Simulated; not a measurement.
Input for C₃H₅GeNO, SMILES C=[CH][Ge@@H]1[N]=C[O]1, PBE0-D3(BJ)/def2-SVP.

Input:
```yaml
crystal:
  periodic: [false, false, false]
  atoms:
    - {symbol: C, position_ang: [-2.47301090, -0.54354210, -0.27915230]}
    - {symbol: C, position_ang: [-1.79500759, 0.53193461, 0.08088930]}
    - {symbol: Ge, position_ang: [0.17425281, 0.55630300, 0.22861845]}
    - {symbol: N, position_ang: [1.35459126, -0.01244672, -1.14780485]}
    - {symbol: C, position_ang: [1.49062908, -1.10893618, -0.50199774]}
    - {symbol: O, position_ang: [0.82174837, -1.24265443, 0.61986491]}
    - {symbol: H, position_ang: [-1.97458279, -1.47456716, -0.50279819]}
    - {symbol: H, position_ang: [-3.55027120, -0.54649471, -0.35491177]}
    - {symbol: H, position_ang: [-2.29662320, 1.46247480, 0.30349016]}
    - {symbol: H, position_ang: [0.73149354, 1.43349993, 1.35277496]}
    - {symbol: H, position_ang: [2.12210447, -1.92498433, -0.83706636]}
basis:
  gaussian:
    orbitals: def2-SVP
hamiltonian:
  xc: pbe0
  dispersion: d3bj
relax: {f_tol: 0.002, max_steps: 200}
```

It prints:

```
[...]
these checks for a lower state are left out or cut short: starts, cluster_reference, orbital_swaps, neighbouring_geometries, increment
integrals: 0.10 GiB planned
1405 factors; integrals over basis functions are off by at most 3.8e-4 eV
mean field: 0.70 GiB planned
mean field evaluation 32: about -63219.3569 eV, gradient 2.7e-5 eV
mean field -63219.35687383 eV, -2323.2685134942 hartree, gradient 2.7e-5 eV, S^2 0.000000; 0 other end points of the search recorded, 0 dependent functions left out
the calculation of the forces begins
reference -63219.35690180 eV, -2323.2685145219 hartree; 35, 35 occupied and 92, 92 virtual orbitals, 1405 factors
relax step   3: F+E_penalty+E_count = -63219.57635096 eV  Δ(F+E_penalty+E_count) = -1.142e-2 eV  max|allowed force component| = 5.093e-1 eV/Å  Δτ_max = 0.1068 Å  (31 SCF iters, accepted)
these checks for a lower state are left out or cut short: starts, cluster_reference, orbital_swaps, neighbouring_geometries, increment
integrals: 0.10 GiB planned
1405 factors; integrals over basis functions are off by at most 3.8e-4 eV
mean field: 0.70 GiB planned
mean field -63219.37158016 eV, -2323.2690539416 hartree, gradient 1.2e-5 eV, S^2 0.000000; 0 other end points of the search recorded, 0 dependent functions left out
the calculation of the forces begins
reference -63219.37160809 eV, -2323.2690549681 hartree; 35, 35 occupied and 92, 92 virtual orbitals, 1405 factors
relax step   4: F+E_penalty+E_count = -63219.59129532 eV  Δ(F+E_penalty+E_count) = -1.494e-2 eV  max|allowed force component| = 4.207e-1 eV/Å  Δτ_max = 0.0327 Å  (32 SCF iters, accepted)
these checks for a lower state are left out or cut short: starts, cluster_reference, orbital_swaps, neighbouring_geometries, increment
integrals: 0.10 GiB planned
1405 factors; integrals over basis functions are off by at most 3.8e-4 eV
mean field: 0.70 GiB planned
mean field -63219.37818951 eV, -2323.2692968310 hartree, gradient 1.9e-5 eV, S^2 0.000000; 0 other end points of the search recorded, 0 dependent functions left out
the calculation of the forces begins
reference -63219.37821740 eV, -2323.2692978559 hartree; 35, 35 occupied and 92, 92 virtual orbitals, 1405 factors
relax step   5: F+E_penalty+E_count = -63219.59885211 eV  Δ(F+E_penalty+E_count) = -7.557e-3 eV  max|allowed force component| = 1.912e-1 eV/Å  Δτ_max = 0.1085 Å  (32 SCF iters, accepted)
these checks for a lower state are left out or cut short: starts, cluster_reference, orbital_swaps, neighbouring_geometries, increment
integrals: 0.10 GiB planned
1405 factors; integrals over basis functions are off by at most 3.9e-4 eV
mean field: 0.70 GiB planned
mean field -63219.38186434 eV, -2323.2694318784 hartree, gradient 1.3e-5 eV, S^2 0.000000; 0 other end points of the search recorded, 0 dependent functions left out
the calculation of the forces begins
reference -63219.38189221 eV, -2323.2694329027 hartree; 35, 35 occupied and 92, 92 virtual orbitals, 1405 factors
relax step   6: F+E_penalty+E_count = -63219.60275202 eV  Δ(F+E_penalty+E_count) = -3.900e-3 eV  max|allowed force component| = 7.385e-2 eV/Å  Δτ_max = 0.0531 Å  (34 SCF iters, accepted)
these checks for a lower state are left out or cut short: starts, cluster_reference, orbital_swaps, neighbouring_geometries, increment
integrals: 0.10 GiB planned
1405 factors; integrals over basis functions are off by at most 3.9e-4 eV
mean field: 0.70 GiB planned
mean field -63219.38399095 eV, -2323.2695100298 hartree, gradient 1.2e-5 eV, S^2 0.000000; 0 other end points of the search recorded, 0 dependent functions left out
the calculation of the forces begins
reference -63219.38401880 eV, -2323.2695110533 hartree; 35, 35 occupied and 92, 92 virtual orbitals, 1405 factors
relax step   7: F+E_penalty+E_count = -63219.60492117 eV  Δ(F+E_penalty+E_count) = -2.169e-3 eV  max|allowed force component| = 7.450e-2 eV/Å  Δτ_max = 0.0437 Å  (32 SCF iters, accepted)
these checks for a lower state are left out or cut short: starts, cluster_reference, orbital_swaps, neighbouring_geometries, increment
integrals: 0.10 GiB planned
1405 factors; integrals over basis functions are off by at most 4.1e-4 eV
mean field: 0.70 GiB planned
mean field evaluation 64: about -63219.3859 eV, gradient 1.1e-4 eV
mean field -63219.38593777 eV, -2323.2695815743 hartree, gradient 1.5e-5 eV, S^2 0.000000; 0 other end points of the search recorded, 0 dependent functions left out
the calculation of the forces begins
reference -63219.38596562 eV, -2323.2695825975 hartree; 35, 35 occupied and 92, 92 virtual orbitals, 1405 factors
relax step   8: F+E_penalty+E_count = -63219.60670296 eV  Δ(F+E_penalty+E_count) = -1.782e-3 eV  max|allowed force component| = 1.411e-1 eV/Å  Δτ_max = 0.0639 Å  (32 SCF iters, accepted)
these checks for a lower state are left out or cut short: starts, cluster_reference, orbital_swaps, neighbouring_geometries, increment
integrals: 0.10 GiB planned
1405 factors; integrals over basis functions are off by at most 4.2e-4 eV
mean field: 0.70 GiB planned
mean field -63219.38702182 eV, -2323.2696214121 hartree, gradient 1.2e-5 eV, S^2 0.000000; 0 other end points of the search recorded, 0 dependent functions left out
the calculation of the forces begins
reference -63219.38704967 eV, -2323.2696224359 hartree; 35, 35 occupied and 92, 92 virtual orbitals, 1405 factors
relax step   9: F+E_penalty+E_count = -63219.60752846 eV  Δ(F+E_penalty+E_count) = -8.255e-4 eV  max|allowed force component| = 1.524e-1 eV/Å  Δτ_max = 0.0409 Å  (32 SCF iters, accepted)
these checks for a lower state are left out or cut short: starts, cluster_reference, orbital_swaps, neighbouring_geometries, increment
integrals: 0.10 GiB planned
1405 factors; integrals over basis functions are off by at most 4.2e-4 eV
mean field: 0.70 GiB planned
mean field -63219.38778327 eV, -2323.2696493952 hartree, gradient 1.1e-5 eV, S^2 0.000000; 0 other end points of the search recorded, 0 dependent functions left out
the calculation of the forces begins
reference -63219.38781114 eV, -2323.2696504192 hartree; 35, 35 occupied and 92, 92 virtual orbitals, 1405 factors
relax step  10: F+E_penalty+E_count = -63219.60818246 eV  Δ(F+E_penalty+E_count) = -6.540e-4 eV  max|allowed force component| = 8.267e-2 eV/Å  Δτ_max = 0.0234 Å  (34 SCF iters, accepted)
these checks for a lower state are left out or cut short: starts, cluster_reference, orbital_swaps, neighbouring_geometries, increment
integrals: 0.10 GiB planned
1405 factors; integrals over basis functions are off by at most 4.2e-4 eV
mean field: 0.70 GiB planned
mean field -63219.38807520 eV, -2323.2696601235 hartree, gradient 1.1e-5 eV, S^2 0.000000; 0 other end points of the search recorded, 0 dependent functions left out
the calculation of the forces begins
reference -63219.38810307 eV, -2323.2696611476 hartree; 35, 35 occupied and 92, 92 virtual orbitals, 1405 factors
relax step  11: F+E_penalty+E_count = -63219.60840775 eV  Δ(F+E_penalty+E_count) = -2.253e-4 eV  max|allowed force component| = 5.254e-2 eV/Å  Δτ_max = 0.0153 Å  (34 SCF iters, accepted)
these checks for a lower state are left out or cut short: starts, cluster_reference, orbital_swaps, neighbouring_geometries, increment
integrals: 0.10 GiB planned
1405 factors; integrals over basis functions are off by at most 4.3e-4 eV
mean field: 0.70 GiB planned
mean field -63219.38815489 eV, -2323.2696630518 hartree, gradient 1.7e-5 eV, S^2 0.000000; 0 other end points of the search recorded, 0 dependent functions left out
the calculation of the forces begins
reference -63219.38818276 eV, -2323.2696640762 hartree; 35, 35 occupied and 92, 92 virtual orbitals, 1405 factors
relax step  12: F+E_penalty+E_count = -63219.60845617 eV  Δ(F+E_penalty+E_count) = -4.842e-5 eV  max|allowed force component| = 2.385e-2 eV/Å  Δτ_max = 0.0091 Å  (27 SCF iters, accepted)
these checks for a lower state are left out or cut short: starts, cluster_reference, orbital_swaps, neighbouring_geometries, increment
integrals: 0.10 GiB planned
1405 factors; integrals over basis functions are off by at most 4.2e-4 eV
mean field: 0.70 GiB planned
mean field evaluation 96: about -63219.3877 eV, gradient 3.8e-1 eV
mean field -63219.38824080 eV, -2323.2696662090 hartree, gradient 1.5e-5 eV, S^2 0.000000; 0 other end points of the search recorded, 0 dependent functions left out
the calculation of the forces begins
reference -63219.38826867 eV, -2323.2696672333 hartree; 35, 35 occupied and 92, 92 virtual orbitals, 1405 factors
relax step  13: F+E_penalty+E_count = -63219.60852450 eV  Δ(F+E_penalty+E_count) = -6.833e-5 eV  max|allowed force component| = 1.063e-2 eV/Å  Δτ_max = 0.0062 Å  (27 SCF iters, accepted)
these checks for a lower state are left out or cut short: starts, cluster_reference, orbital_swaps, neighbouring_geometries, increment
integrals: 0.10 GiB planned
1405 factors; integrals over basis functions are off by at most 4.2e-4 eV
mean field: 0.70 GiB planned
mean field -63219.38823554 eV, -2323.2696660158 hartree, gradient 6.9e-5 eV, S^2 0.000000; 0 other end points of the search recorded, 0 dependent functions left out
the calculation of the forces begins
reference -63219.38826341 eV, -2323.2696670400 hartree; 35, 35 occupied and 92, 92 virtual orbitals, 1405 factors
relax step  14: F+E_penalty+E_count = -63219.60853243 eV  Δ(F+E_penalty+E_count) = -7.938e-6 eV  max|allowed force component| = 1.130e-2 eV/Å  Δτ_max = 0.0015 Å  (23 SCF iters, accepted)
these checks for a lower state are left out or cut short: starts, cluster_reference, orbital_swaps, neighbouring_geometries, increment
integrals: 0.10 GiB planned
1405 factors; integrals over basis functions are off by at most 4.2e-4 eV
mean field: 0.70 GiB planned
mean field -63219.38823981 eV, -2323.2696661725 hartree, gradient 2.9e-5 eV, S^2 0.000000; 0 other end points of the search recorded, 0 dependent functions left out
the calculation of the forces begins
reference -63219.38826768 eV, -2323.2696671967 hartree; 35, 35 occupied and 92, 92 virtual orbitals, 1405 factors
relax step  15: F+E_penalty+E_count = -63219.60853812 eV  Δ(F+E_penalty+E_count) = -5.690e-6 eV  max|allowed force component| = 1.456e-3 eV/Å  Δτ_max = 0.0007 Å  (22 SCF iters, accepted)
integrals: 0.10 GiB planned
1405 factors; integrals over basis functions are off by at most 4.2e-4 eV
mean field: 0.70 GiB planned
mean field -63219.38823981 eV, -2323.2696661725 hartree, gradient 2.9e-5 eV, S^2 0.000000; 1 other end points of the search recorded, 0 dependent functions left out
the calculation of the forces begins
reference -63219.38826768 eV, -2323.2696671967 hartree; 35, 35 occupied and 92, 92 virtual orbitals, 1405 factors
Total energy: -63219.60856599 eV, -2323.2777630105 hartree
Atom 0 at    -2.412154    -0.568382    -0.186691 Å, force     0.000524     0.001067     0.000354 eV/Å
Atom 1 at    -1.722814     0.562733    -0.005945 Å, force    -0.000436    -0.000797     0.000389 eV/Å
Atom 2 at     0.165467     0.483299     0.328776 Å, force     0.000576     0.001456     0.000327 eV/Å
Atom 3 at     1.384858     0.134425    -1.065853 Å, force     0.000429    -0.000707    -0.000364 eV/Å
Atom 4 at     1.437688    -1.052959    -0.580494 Å, force    -0.000414     0.001079     0.000265 eV/Å
Atom 5 at     0.680790    -1.329365     0.501038 Å, force     0.000484    -0.001304    -0.000142 eV/Å
Atom 6 at    -1.920220    -1.546547    -0.156318 Å, force    -0.000241    -0.000240    -0.000005 eV/Å
Atom 7 at    -3.493114    -0.561611    -0.364452 Å, force    -0.000106    -0.000457    -0.000374 eV/Å
Atom 8 at    -2.232052     1.532895    -0.026951 Å, force    -0.000018     0.000146    -0.000252 eV/Å
Atom 9 at     0.663031     1.355597     1.490722 Å, force    -0.000422    -0.000122    -0.000109 eV/Å
Atom 10 at     2.053845    -1.879499    -0.971926 Å, force    -0.000376    -0.000121    -0.000090 eV/Å
Dipole moment:    -0.485764     0.140467     0.220125 e Å
```

The calculation finished and met its thresholds.
